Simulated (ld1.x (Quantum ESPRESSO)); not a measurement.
**Ranking TM potentials for Po**

All share these settings but for the change named:

- Element: polonium
- Generator: ld1.x (Quantum ESPRESSO) 7.5
- Type: norm-conserving Troullier–Martins (Kleinman–Bylander form)
- Functional: LDA (PZ)
- Relativity: scalar-relativistic
- Frozen core: [Xe] 4f14 5d10
- Valence charge: 6
- Reference configuration: 6s1 6p5
- Partial waves: 6p (bound): rc 2.05 bohr; 6s (bound): rc 1.50 bohr
- Local potential: the s channel
- Core correction: a·sin(br)/r model core inside 1.00 bohr

Cutoff: the first of the cutoffs (Ry, on a coarse ladder) from which the occupation-weighted sum of valence levels, in a spherical-Bessel basis at the reference potential, stays within 10 and 1 mRy of its value at 400 Ry; the density cutoff is not measured.

The base gives 45 Ry.

Of 8 variants that were run, those that failed, showed a ghost or another fault, or gave nearly equal values are left out.

A variant can come out equal or close to the base.

**Question.** Rank these variants from softest to hardest (loose cutoff).
A. core [Xe] 4f14, valence charge 16; reference 5d10 6s2 6p4; waves now 6s (bound): rc 1.40 bohr; 5d (bound): rc 1.25 bohr; 6p (bound): rc 2.30 bohr; local potential the p channel; core correction none
B. wave 6s (bound): rc 1.50 bohr becomes 6s (bound): rc 2.10 bohr
C. wave 6p (bound): rc 2.05 bohr becomes 6p (bound): rc 2.80 bohr

**Answer.** B (25 Ry), C (40 Ry), A (100 Ry).

Time and hardware: 4 timed runs behind this took 1.5 to 2.5 s of wall time each, on one thread (processor not recorded).
